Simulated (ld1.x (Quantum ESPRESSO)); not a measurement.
PBE PAW dataset for mendelevium, scalar-relativistic all-electron reference.

```
Element                 : Md (Z = 101)
Generator               : ld1.x (Quantum ESPRESSO) 7.5
Type                    : PAW
Functional              : PBE
Relativity              : scalar-relativistic
Frozen core             : [Xe] 4f14 5d10
Valence charge          : 23
Reference configuration : 5f13 6s2 6p6 6d0 7s1.5 7p0 (charge +0.5)
Partial waves           : 6s (bound): rcut 1.75, rcutus 2.00 bohr; 7s (bound): rcut 1.75, rcutus 2.00 bohr; 6p (bound): rcut 2.10, rcutus 2.30 bohr; 7p (bound, empty): rcut 2.10, rcutus 2.30 bohr; 6d (bound, empty): rcut 3.75, rcutus 4.05 bohr; 6d channel at 0.5 Ry: rcut 3.75, rcutus 4.05 bohr; 5f (bound): rcut 0.75, rcutus 0.90 bohr; 5f channel at 0.6 Ry: rcut 0.75, rcutus 0.90 bohr
Local potential         : all-electron potential smoothed inside 3.05 bohr (lloc = -2)
Core correction         : a·sin(br)/r model core inside 0.65 bohr
Augmentation charge     : BESSEL, radius 0.60 bohr
```

All-electron outer shells of the reference configuration (PBE, scalar-relativistic, ld1.x):

```
shell  level (eV)  outermost node (bohr)  outermost maximum (bohr)
   5p     -295.46                   0.35                      0.60
   5d     -144.80                   0.37                      0.67
   6s      -65.34                   0.65                      1.12
   6p      -28.58                   0.75                      1.38
   5f       -8.69                   0.36                      0.81
   7s       -6.78                   1.47                      3.07
   6d       -3.05                   0.89                      2.30
   7p       -2.86                   1.95                      4.58
```

Problem. Is a potential produced?

Solution. No. ld1.x (Quantum ESPRESSO) 7.5 stopped with "new_paw_hamiltonian: negative rho": the spherical valence density built from the smooth waves and the augmentation charge turned negative at some radius.

Run time: the calculation behind this lasted 0.23 s of wall time on one thread (processor not recorded).
